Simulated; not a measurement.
Charge is removed step by step from the 6p down level of Rn, starting from [Hg] 6p(up 3, down 3). Method: scalar-relativistic Kohn-Sham, PBE, spin-polarised, spherical densities, point nucleus; computed with a radial shooting solver on a logarithmic mesh with Libxc functionals.

removed (e) = 0: E - E(0) (eV) 0.000; eigenvalue (eV) -7.715; E minus straight line (eV) 0.000
removed (e) = 0.1: E - E(0) (eV) 0.809; eigenvalue (eV) -8.467; E minus straight line (eV) -0.350
removed (e) = 0.2: E - E(0) (eV) 1.693; eigenvalue (eV) -9.228; E minus straight line (eV) -0.624
removed (e) = 0.3: E - E(0) (eV) 2.654; eigenvalue (eV) -9.997; E minus straight line (eV) -0.822
removed (e) = 0.4: E - E(0) (eV) 3.692; eigenvalue (eV) -10.775; E minus straight line (eV) -0.943
removed (e) = 0.5: E - E(0) (eV) 4.808; eigenvalue (eV) -11.560; E minus straight line (eV) -0.985
removed (e) = 0.6: E - E(0) (eV) 6.003; eigenvalue (eV) -12.353; E minus straight line (eV) -0.949
removed (e) = 0.7: E - E(0) (eV) 7.277; eigenvalue (eV) -13.153; E minus straight line (eV) -0.833
removed (e) = 0.8: E - E(0) (eV) 8.632; eigenvalue (eV) -13.959; E minus straight line (eV) -0.636
removed (e) = 0.9: E - E(0) (eV) 10.068; eigenvalue (eV) -14.773; E minus straight line (eV) -0.359
removed (e) = 1: E - E(0) (eV) 11.585; eigenvalue (eV) -15.593; E minus straight line (eV) 0.000

Removing the whole electron costs 11.585 eV by Delta-SCF, against 7.715 eV from minus the eigenvalue at the starting occupation. Slater's transition state (half an electron removed) gives 11.560 eV. Integrating minus the eigenvalue over the occupation (Janak's theorem) gives 11.591 eV. In this scalar-relativistic scheme the density is built from large components alone, so the theorem holds only approximately. The mean slope of the eigenvalue, de/dn, is 7.88 eV per electron. Ionisation energy of Rn in the NIST Atomic Spectra Database: 10.749 eV (measured).

Beside tabulated values, note that scalar-relativistic runs lack spin-orbit coupling.

Timing: 11 timed runs behind this took 0.24 to 0.25 s of wall time each (median 0.24 s), on one thread (processor not recorded).
